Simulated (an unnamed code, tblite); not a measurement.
Cost and result up the ladder for ZnMe(CCH) (C3H4Zn) (8 atoms). Charge 0, multiplicity 1. Geometry: B3LYP-D4/def2-SVP.

```xyz
8

Zn   -0.009   -0.025    0.021
C    -0.557   -1.434    1.235
H    -1.024   -2.269    0.688
H    -1.289   -1.061    1.970
H     0.306   -1.835    1.791
C     0.527    1.355   -1.168
C     0.872    2.244   -1.932
H     1.175    3.026   -2.605
```

The unnamed code on 4 threads of Intel Xeon on a shared host; xTB runs through tblite on one thread. Times are rough, summed over both states, and most runs start from the orbitals of an earlier one. PBE0-D4/def2-TZVP serves as the yardstick here, not as an exact answer. The other state is a doublet.

The xTB rows come from tblite.

Raw xTB energies of ions are shifted by several eV.

```json
{"level": "GFN2-xTB", "functions": "20"}
{"level": "GFN1-xTB", "functions": "24"}
{"level": "r2SCAN-D4/def2-TZVP (with forces)", "functions": "165", "wall time": "33 s"}
{"level": "PBE0-D4/def2-TZVP", "functions": "165", "wall time": "35 s"}
```

Estimate what each level gives for the vertical IE (eV).


```tsv
level	vertical IE (eV)	difference from PBE0-D4/def2-TZVP (eV)
GFN2-xTB	13.60	3.59
GFN1-xTB	14.00	3.99
r2SCAN-D4/def2-TZVP (with forces)	9.82	-0.19
PBE0-D4/def2-TZVP	10.01	0.00
```
